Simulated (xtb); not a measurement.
HBF, charge +1, singlet, geometry from GFN2-xTB (a state made from the parent by changing its charge), atoms displaced at random by about 0.02 Å a coordinate. Base run: GFN2-xTB (xtb).

Input for xtb:
```
$ xtb mol.xyz --gfn 2 --chrg 1 --opt --json

# file mol.xyz
3

B      0.01423040     0.02229429    -0.63304828
F      0.00357949     0.02010162     0.58355401
H      0.00230535    -0.00314344    -1.82059769
```

Variants of this job, named by their change:

```
change               ΔE vs base (kcal/mol)  optimiser steps
-------------------  ---------------------  ---------------
base                                 0.000                5
opt level = lax                      0.005                3
opt level = extreme                  0.000                7
alpb = thf                          -58.12                5
opt level = sloppy                   0.005                3
opt level = vtight                   0.000                7
engine = lbfgs                       0.000                -
alpb = dmf                          -59.77                5
opt level = tight                    0.000                6
engine = inertial                    0.004                -
```
